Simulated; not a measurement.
All-electron atom: Fr II in [Rn].

Method: non-relativistic Kohn-Sham, PBE, spin-polarised, spherical densities, point nucleus; relativity is left out, which matters for an element this heavy; computed with a radial shooting solver on a logarithmic mesh with Libxc functionals.

Energy parts (hartree):
| part | energy |
|---|---|
| total | -22479.5477 |
| kinetic | 22474.7029 |
| electron-nucleus | -53378.4091 |
| Hartree | 8822.2665 |
| exchange-correlation | -398.1080 |

Orbitals (lengths in bohr, moments of r in powers of bohr; <r^-3> diverges for s and p1/2):
[
 {"orbital": "1s", "occ.": "2", "eigenvalue (hartree)": "-3285.524", "<r^-3>": "-"},
 {"orbital": "2s", "occ.": "2", "eigenvalue (hartree)": "-562.1830", "<r^-3>": "-"},
 {"orbital": "2p", "occ.": "6", "eigenvalue (hartree)": "-542.7136", "<r^-3>": "23610"},
 {"orbital": "3s", "occ.": "2", "eigenvalue (hartree)": "-138.1981", "<r^-3>": "-"},
 {"orbital": "3p", "occ.": "6", "eigenvalue (hartree)": "-128.8041", "<r^-3>": "5271"},
 {"orbital": "3d", "occ.": "10", "eigenvalue (hartree)": "-111.2632", "<r^-3>": "952.2"},
 {"orbital": "4s", "occ.": "2", "eigenvalue (hartree)": "-33.08699", "<r^-3>": "-"},
 {"orbital": "4p", "occ.": "6", "eigenvalue (hartree)": "-28.85398", "<r^-3>": "1315"},
 {"orbital": "4d", "occ.": "10", "eigenvalue (hartree)": "-20.99733", "<r^-3>": "215.2"},
 {"orbital": "4f", "occ.": "14", "eigenvalue (hartree)": "-10.21717", "<r^-3>": "52.63"},
 {"orbital": "5s", "occ.": "2", "eigenvalue (hartree)": "-6.69312", "<r^-3>": "-"},
 {"orbital": "5p", "occ.": "6", "eigenvalue (hartree)": "-5.15330", "<r^-3>": "282.3"},
 {"orbital": "5d", "occ.": "10", "eigenvalue (hartree)": "-2.53642", "<r^-3>": "35.99"},
 {"orbital": "6s", "occ.": "2", "eigenvalue (hartree)": "-1.01192", "<r^-3>": "-"},
 {"orbital": "6p", "occ.": "6", "eigenvalue (hartree)": "-0.63698", "<r^-3>": "36.96"}
]

The highest occupied level is 6p at -17.333 eV. The density falls to 0.001 e/bohr^3 at r = 4.28 bohr. Virial ratio -V/T = 2.00022. Summed over all electrons, <r^2> = 69.38 bohr^2, which gives a Langevin (diamagnetic) susceptibility term of -54.9 x 10^-6 cm^3/mol.

Time and hardware: the calculation behind this took 0.56 s (wall time) on one thread (processor not recorded).
